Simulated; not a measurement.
All-electron atom: Og in [Rn] 5f14 6d10 7s2 7p5.5 7d0.5 (fractional occupations, a model configuration). All-electron calculation, Dirac Kohn-Sham, BLYP, spin-unpolarised, spherical densities, point nucleus; open shells are shared between the two j in proportion to 2j + 1. Program: a radial shooting solver on a logarithmic mesh with Libxc functionals.

Unscreened Slater integrals over Kohn-Sham orbitals (cm^-1). Large and small components are both included.

\begin{tabular}{lr}
integral & value \\ \hline
F0(7d5/2,7d5/2) & 17022 \\
F2(7d5/2,7d5/2) & 7662.8 \\
F4(7d5/2,7d5/2) & 4730.9 \\
F0(7d5/2,7d3/2) & 18196 \\
F2(7d5/2,7d3/2) & 8037.3 \\
G2(7d5/2,7d3/2) & 7995.6 \\
G4(7d5/2,7d3/2) & 4920.2 \\
F0(7d5/2,7p3/2) & 24211 \\
F2(7d5/2,7p3/2) & 5229.4 \\
G1(7d5/2,7p3/2) & 3602.4 \\
G3(7d5/2,7p3/2) & 2183.9 \\
F0(7d5/2,7p1/2) & 24519 \\
G3(7d5/2,7p1/2) & 698.64 \\
F0(7d3/2,7d3/2) & 19667 \\
F2(7d3/2,7d3/2) & 8705.1 \\
F0(7d3/2,7p3/2) & 28004 \\
F2(7d3/2,7p3/2) & 7381.2 \\
G1(7d3/2,7p3/2) & 6027.1 \\
G3(7d3/2,7p3/2) & 3628.6 \\
F0(7d3/2,7p1/2) & 28542 \\
G1(7d3/2,7p1/2) & 2052.4 \\
F0(7p3/2,7p3/2) & 68515 \\
F2(7p3/2,7p3/2) & 37080 \\
F0(7p3/2,7p1/2) & 78074 \\
G2(7p3/2,7p1/2) & 32234 \\
F0(7p1/2,7p1/2) & 95778 \\
\end{tabular}

Cost: the calculation behind this took 0.26 s on one thread of AMD EPYC 7R43. The host was shared with other jobs.
